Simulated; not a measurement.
A set of 12 reactions (redistribution), with CCSD(T)/CBS values in kJ/mol:

| reaction | ΔE |
| --- | --- |
| `[OH][Ti]([OH])([OH])[Cl]` + `[F][Sc]([Cl])[Cl]` → `[OH][Ti]([OH])([OH])[F]` + `[Cl][Sc]([Cl])[Cl]` | -0.3 |
| `[OH][Zr]([F])([F])[F]` + `C[SiH](F)[SiH2]N` → `[NH2][Zr]([OH])([F])[F]` + `C[SiH](F)[SiH2]F` | 32.3 |
| `[Cl][In]([Cl])[Cl]` + `[O]=[Mo]([F])([F])=[S]` → `[F][In]([Cl])[Cl]` + `[O]=[Mo]([F])(=[S])[Cl]` | 41.9 |
| `[F][AlH][SH]` + `C=N[CH](F)[GeH3]` → `C=[N][AlH][SH]` + `F[CH](F)[GeH3]` | 143.4 |
| `CBP` + `C#C[SiH](F)Cl` → `C#CBP` + `C[SiH](F)Cl` | -23.0 |
| `[SbH2][TeH]` + `CC(C)B(O)O` → `C[CH](C)[SbH2]` + `OB(O)[TeH]` | 70.9 |
| `[SeH][SiH]1BO1` + `[NH2][GaH2]` → `B1O[SiH2]1` + `[NH2][GaH][SeH]` | -37.1 |
| `[CH3][In]([NH2])[O][SiH3]` + `CB(Cl)CN` → `[NH2][In]([Cl])[O][SiH3]` + `CB(C)CN` | -20.8 |
| `CN[SiH2]OC` + `O[SiH]([AlH2])S` → `CN[SiH2][AlH2]` + `CO[SiH](O)S` | 13.8 |
| `F[BH][SnH2][SiH3]` + `BB(C)CCl` → `CB([SiH3])CCl` + `[BH2][SnH2][BH]F` | 45.4 |
| `N[Si](N)(Cl)Cl` + `NB[SiH2]N` → `N[SiH2][Si](N)(Cl)Cl` + `NBN` | -36.9 |
| `C[N](C)[In]([F])[SH]` + `[NH2][Mg][OH]` → `[OH][In]([F])[SH]` + `C[N](C)[Mg][NH2]` | 60.2 |

Program: an electronic-structure code. Geometries: PBE0-D4/def2-TZVP. ΔE: electronic, gas phase. CCSD(T)/CBS is the MP2 limit (def2-TZVPP, def2-QZVPP) plus CCSD(T) − MP2 in def2-TZVPP, frozen cores. This one scheme is used for every species. Functionals use def2-TZVPP. B3LYP here is the variant with VWN-RPA as its local correlation; programs differ in this. Elements past krypton have def2 core potentials. For Ga, Ge, In, Mg, Mo, Sb, Sc, Se, Sn, Te, Ti, Zr outer-core shells are correlated without core-valence functions, which leaves a few kJ/mol of doubt a bond. Scalar relativity is left out up to krypton. One conformer a species, not always the lowest. Close contacts that the SMILES don't draw, and that count in the energies: S···Al 2.49 Å in `O[SiH]([AlH2])S`; Cl···B 2.32 Å in `CB([SiH3])CCl`.

(1) Give the mean, mean absolute and largest difference (level minus CCSD(T)/CBS, kJ/mol) for: PBE0-D4, B3LYP-D4, ωB97M-V, B2PLYP, PBE, r2SCAN, HF/def2-TZVPP, CCSD/def2-TZVPP, CCSD(T)/def2-TZVPP, HF/def2-QZVPP, MP2/def2-QZVPP, HF/CBS(def2), MP2/CBS(def2), CCSD/CBS(def2). (An estimate is asked.)

The largest T1 diagnostic in the set is 0.025, for `[O]=[Mo]([F])([F])=[S]` (customary mark 0.02).

CCSD(T)/CBS is a level of theory with its own doubt, and the functionals carry their triple-zeta basis error, so these figures describe this set and don't rank the functionals.

Results:

(1) The calculation gave: 
| level | mean | mean absolute | largest |
| --- | --- | --- | --- |
| PBE0-D4 | 0.3 | 6.4 | -12.4 |
| B3LYP-D4 | -0.6 | 5.5 | -13.2 |
| ωB97M-V | 1.5 | 5.2 | 12.7 |
| B2PLYP | -0.6 | 3.4 | -9.6 |
| PBE | -0.2 | 8.3 | -16.5 |
| r2SCAN | 0.5 | 6.2 | -13.0 |
| HF/def2-TZVPP | -3.3 | 13.4 | -25.8 |
| CCSD/def2-TZVPP | -1.1 | 3.0 | 8.1 |
| CCSD(T)/def2-TZVPP | -0.9 | 2.4 | -5.6 |
| HF/def2-QZVPP | -3.2 | 13.0 | -26.1 |
| MP2/def2-QZVPP | 0.1 | 4.2 | -15.0 |
| HF/CBS(def2) | -3.1 | 13.0 | -26.2 |
| MP2/CBS(def2) | 0.4 | 4.2 | -16.1 |
| CCSD/CBS(def2) | -0.2 | 2.6 | -5.0 |

Wall-clock times of runs on species here (4 to 15 atoms): PBE0-D4/def2-TZVPP single point (48 runs), 0.45 to 14 s each on 2 to 4 threads, plus one NVIDIA H100 GPU for 5 of the runs; B97M-V/def2-TZVPP single point (38 runs), 1 to 17 s each on 2 to 4 threads, plus one NVIDIA H100 GPU for one of the runs; wB97M-V/def2-TZVPP single point (48 runs), 1.4 to 25 s each on 2 to 4 threads, plus one NVIDIA H100 GPU for 5 of the runs; PBE0-D4/def2-TZVP relaxation (48 runs), 2.3 s to 2.2 min each on 2 to 4 threads, plus one NVIDIA H100 GPU for 5 of the runs; CCSD(T)/def2-QZVPP single point (3 runs), 9.5 s to 4.3 min each on 2 to 4 threads, plus one NVIDIA H100 GPU for one of the runs; PBE0-D4/def2-TZVP vibrational analysis (38 runs), 11 s to 4.5 min each on 2 to 4 threads, plus one NVIDIA H100 GPU for one of the runs. They ran on various AMD EPYC, Arm Neoverse and Intel Xeon processors (where recorded). Some hosts and some GPUs were shared with other jobs. The program was a development build.
